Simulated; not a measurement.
Reaction (redistribution): `C[O][Ga]([OH])[SH]` + `C[CH](C)[Sn][OH]` → `C[CH](C)[Ga]([OH])[SH]` + `C[O][Sn][OH]`

Computed with an electronic-structure code on PBE0-D4/def2-TZVP structures; ΔE is electronic, products minus reactants. CCSD(T)/CBS is the MP2 limit (def2-TZVPP, def2-QZVPP) plus CCSD(T) − MP2 in def2-TZVPP, frozen cores. Functionals use def2-TZVPP. B3LYP here is the variant with VWN-RPA as its local correlation; programs differ in this. Elements past krypton have def2 core potentials. For Ga, Sn outer-core shells are correlated without core-valence functions, which leaves a few kJ/mol of doubt a bond. Scalar relativity is left out up to krypton. One conformer a species, not always the lowest.

| species | B3LYP-D4 energy (Eh) |
| --- | --- |
| `C[O][Ga]([OH])[SH]` | -2514.87690 |
| `C[CH](C)[Sn][OH]` | -408.85647 |
| `C[CH](C)[Ga]([OH])[SH]` | -2518.27187 |
| `C[O][Sn][OH]` | -405.48093 |

(1) Work out ΔE.

Largest T1 diagnostic among the species: 0.017.

Answers

(1) ΔE = (-2518.27187) + (-405.48093) − (-2514.87690) − (-408.85647) = -0.01943 Eh = -0.53 eV. CCSD(T)/CBS gives -0.53 eV.

From PBE to PBE0 (25 % exact exchange), in def2-TZVPP and without D4, ΔE moves by +0.06 eV.

Wall times of runs on species here (8 to 15 atoms): PBE0-D4/def2-TZVPP single point (4 runs), 2.5 to 9.5 s each on 2 to 8 threads, plus one NVIDIA H100 GPU for one of the runs; PBE0-D4/def2-TZVP vibrational analysis (2 runs), 2 to 3 min each on 2 to 8 threads. They ran on AMD EPYC 7R13 or Arm Neoverse V1. The hosts and some GPUs were shared, and the program was a development build.
